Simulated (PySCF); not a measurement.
## NMR parameters of HC(GeH3)3

HC(GeH3)3, CH10Ge3.

Bonds: C1-Ge2 1.962 Å, C1-Ge3 1.962 Å, C1-Ge4 1.962 Å. C1 carries H5; Ge2 carries H6, H7, H8; Ge3 carries H9, H10, H11; Ge4 carries H12, H13, H14.

GIAO calculations in PySCF on the PBE0-D3(BJ)/def2-SVP structure: isolated species, non-relativistic, equivalent atoms averaged; basis pcSseg-1 (pcSseg-2 on Ge).

**Question.** Give the isotropic shieldings (ppm) with B3LYP, PBE, PBE0.

**Answer.** 
```json
{"atoms": "Ge2/Ge3/Ge4", "environment": "germanium bonded to C, 3 H", "B3LYP": "1486", "PBE": "1470", "PBE0": "1523"}
{"atoms": "C1", "environment": "carbon bonded to 3 Ge, H", "B3LYP": "195.4", "PBE": "194.7", "PBE0": "204.3"}
{"atoms": "H6/H7/H8/H9/H10/H11/H12/H13/H14", "environment": "hydrogen on a germanium bonded to C", "B3LYP": "27.26", "PBE": "26.93", "PBE0": "27.10"}
{"atoms": "H5", "environment": "hydrogen on a carbon bonded to 3 Ge", "B3LYP": "31.70", "PBE": "31.23", "PBE0": "31.64"}
{"atoms": "HOMO–LUMO gap (eV)", "environment": "–", "B3LYP": "8.10", "PBE": "6.58", "PBE0": "8.51"}
```

**Question.** And the chemical shifts, against references computed in the same way?

**Answer.** 
```csv
atoms,"nucleus, reference",B3LYP,PBE,PBE0
C1,"¹³C, TMS",-16.1,-14.6,-19.9
H6/H7/H8/H9/H10/H11/H12/H13/H14,"¹H, TMS",4.12,4.27,4.17
H5,"¹H, TMS",-0.32,-0.03,-0.37
```

**Question.** Which part of the shielding of Ge2/Ge3/Ge4 depends on the functional?

**Answer.** Diamagnetic: B3LYP 2757, PBE 2757, PBE0 2758 ppm; paramagnetic: B3LYP -1271, PBE -1287, PBE0 -1234 ppm. The diamagnetic part, set mainly by inner electrons, hardly moves; the paramagnetic part goes with low-lying magnetically allowed excitations and carries the spread.

**Question.** What couplings does PBE/pcJ-1 (pcSseg-1 on Ge) (without the spin–dipole term) give?

**Answer.** ¹J(C1,H5) = 124.9, ²J(H6,H7) = 7.6, ²J(C1,H6) = 6.1, ³J(H5,H6) = 3.4 Hz (averaged over equivalent pairs; isotopes ¹³C, ¹H).

Relativistic effects, spin–orbit coupling among them, are left out; they matter for Ge and for the light atoms bonded to it.

Wall times with 14 atoms in the input: PBE/pcJ-1 Ge:pcSseg-1 indirect spin-spin coupling, 47 s; B3LYP/pcSseg-1 Ge:pcSseg-2 NMR shielding, 55 s; PBE/pcSseg-1 Ge:pcSseg-2 NMR shielding, 58 s; PBE0/pcSseg-1 Ge:pcSseg-2 NMR shielding, 66 s. They ran on one thread of Arm Neoverse V2. The times give a sense of scale, and aren't a controlled comparison. The hosts were shared with other jobs.
